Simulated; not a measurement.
Harmonic frequencies (cm⁻¹) at PBE0-D4/def2-TZVP from the program: 99, 122, 215, 279, 297, 671, 672, 711, 727, 755, 820, 923, 971, 982, 1005, 1138, 1398, 1449, 1772, 2234, 2252, 2266, 2615, 2899.

Each molecule was computed in one conformer, which needn't be the lowest.

**Question.** Which molecule is it?
A. `[NH2][AlH][SiH2]S`
B. `CC(=S)[SiH](F)Cl`
C. `O=CBO[SiH3]`
D. `C1OC[SiH2]1`

**Answer.** C.

Wall times of runs on species here: PBE0-D4/def2-TZVP vibrational analysis (4 runs), 1.9 to 8 min each. They ran on 2 to 4 threads of Arm Neoverse V1 or Intel Xeon 6975P-C (where recorded). Some shared hosts; development build.
